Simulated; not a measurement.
Consider the substitution at a C–Ga bond: `O=[C](S)[GaH2]` + `O[SiH3]` → `O=C(S)O[SiH3]` + `[GaH3]`.

Gas-phase electronic energies from the program, PBE0-D4/def2-TZVP geometries. CCSD(T)/CBS adds triple-zeta CCSD(T) − MP2 to the extrapolated MP2 energy (def2 sets, frozen cores). DFT in def2-TZVPP. B3LYP here is the variant with VWN-RPA as its local correlation; programs differ in this. HSE06 is defined as in plane-wave codes. For Ga outer-core shells are correlated without core-valence functions, which leaves a few kJ/mol of doubt a bond. Scalar relativity is left out up to krypton. One conformer a species, not always the lowest.

```
             level  ΔE (kJ/mol)  difference from CCSD(T)/CBS
       LDA (SPW92)        -28.8                        -20.6
            PBE-D4        -12.4                         -4.2
         revPBE-D4        -13.1                         -4.9
         r2SCAN-D4        -19.9                        -11.7
            B97M-V        -28.4                        -20.2
           PBE0-D4        -20.4                        -12.2
          B3LYP-D4        -15.4                         -7.2
        r2SCANh-D4        -21.9                        -13.7
        r2SCAN0-D4        -24.7                        -16.5
          HSE06-D4        -19.7                        -11.5
      CAM-B3LYP-D4        -25.7                        -17.5
           ωB97M-V        -23.2                        -15.0
            B2PLYP        -14.5                         -6.3
          PBE-QIDH        -22.3                        -14.1
               PBE        -11.1                         -2.9
            revPBE         -6.0                          2.2
              BLYP         -5.0                          3.2
            r2SCAN        -19.2                        -11.0
              PBE0        -19.3                        -11.1
             B3LYP        -13.7                         -5.5
           r2SCANh        -21.2                        -13.0
           r2SCAN0        -24.1                        -15.9
         CAM-B3LYP        -24.7                        -16.5
           LC-ωPBE        -28.8                        -20.6
RPA@PBE/def2-TZVPP        -13.4                         -5.2
       HF/def2-SVP        -57.0                        -48.8
      MP2/def2-SVP        -44.2                        -36.0
     CCSD/def2-SVP        -45.3                        -37.1
  CCSD(T)/def2-SVP        -44.5                        -36.3
     HF/def2-TZVPP        -35.5                        -27.3
    MP2/def2-TZVPP        -13.8                         -5.6
SCS-MP2/def2-TZVPP        -15.3                         -7.1
   CCSD/def2-TZVPP        -17.6                         -9.4
CCSD(T)/def2-TZVPP        -15.2                         -7.0
     HF/def2-QZVPP        -34.9                        -26.7
    MP2/def2-QZVPP         -9.6                         -1.4
SCS-MP2/def2-QZVPP        -11.1                         -2.9
      HF/CBS(def2)        -34.9                        -26.7
     MP2/CBS(def2)         -6.8                          1.4
    CCSD/CBS(def2)        -10.5                         -2.3
       CCSD(T)/CBS         -8.2                            0
```

Largest T1 diagnostic among the species: 0.017.

From r2SCAN to r2SCAN0 (25 % exact exchange), in def2-TZVPP and without D4, ΔE moves by −4.8 kJ/mol. In def2-TZVPP, CCSD(T) changes the Hartree–Fock value by +20.3 kJ/mol (the triples alone add +2.3 kJ/mol) and MP2 changes it by +21.7 kJ/mol.

CCSD(T)/CBS has its own doubt, a few kJ/mol and more with outer-core shells, so smaller differences from it don't rank the levels.

Wall times of runs on species here (4 to 9 atoms): revPBE-D4/def2-TZVPP single point (4 runs), 0.65 to 1.6 s each on 2 to 4 threads; PBE0-D4/def2-TZVPP single point (4 runs), 0.75 to 2.4 s each on 2 to 4 threads; LC-wPBE/def2-TZVPP single point (2 runs), 1.6 to 2 s each on 4 threads; r2SCAN0-D4/def2-TZVPP single point (4 runs), 1.4 to 4.1 s each on 2 to 4 threads; PBE0-D4/def2-TZVP relaxation (4 runs), 2.3 to 23 s each on 2 to 4 threads; PBE0-D4/def2-TZVP vibrational analysis (4 runs), 14 to 92 s each on 2 to 4 threads. The processor was Arm Neoverse V2 (where recorded). Some hosts were shared with other jobs. The program was a development build.
